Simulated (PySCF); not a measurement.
# 1,1,1,3,3,3-hexafluoro-2-propanol (FC(C(O)C(F)(F)F)(F)F, C3H2F6O)

Geometry:
```csv
atom,x (Å),y (Å),z (Å)
O1,-0.398,1.473,-0.625
C2,-0.078,0.434,0.234
C3,-1.012,-0.783,0.039
F4,-0.907,-1.653,1.043
F5,-2.285,-0.352,0.026
F6,-0.808,-1.438,-1.096
C7,1.388,0.053,-0.052
F8,1.751,-1.024,0.653
F9,1.610,-0.211,-1.332
F10,2.202,1.045,0.306
H11,-1.323,1.739,-0.524
H12,-0.138,0.718,1.300
```

Computed, not measured: GIAO BHandHLYP/pcSseg-1 magnetisability, rotational g tensor and spin-rotation constants, non-relativistic, gas phase in PySCF 2.14.0. Geometry: GFN2-xTB.

Problem. Give the nuclear spin-rotation constants along the inertial axes (H = +C I·J) beside the isotropic shieldings.

Solution. Rotational constants 2.1119, 1.0618, 0.9359 GHz. A star marks the isotopologue with that one atom substituted, in its own axes.
```tsv
atom	isotope	Caa (kHz)	Cbb (kHz)	Ccc (kHz)	mean (kHz)	σ (ppm)
F4	19F	2.945	0.977	1.069	1.664	269.8
F5	19F	2.029	1.390	0.976	1.465	278.1
F6	19F	2.876	1.128	0.767	1.591	282.2
F8	19F	3.074	0.852	1.080	1.669	272.5
F9	19F	2.797	1.228	0.749	1.591	280.1
F10	19F	2.071	1.460	1.050	1.527	268.7
H11	1H	-0.110	-0.069	-0.113	-0.097	29.4
H12	1H	-0.206	-0.133	0.053	-0.095	27.4
O1	17O*	-0.070	-0.095	-0.075	-0.080	313.5
C2	13C*	0.511	0.228	0.210	0.316	111.0
C3	13C*	0.637	0.317	0.280	0.411	60.2
```
For the geometry as given, no vibrational averaging.

Timing: the PySCF run behind this (12 atoms in its input) took 28 s (wall time) on one thread of Arm Neoverse V2, with a peak memory of 0.78 GiB. The host was shared, so the time is rough.
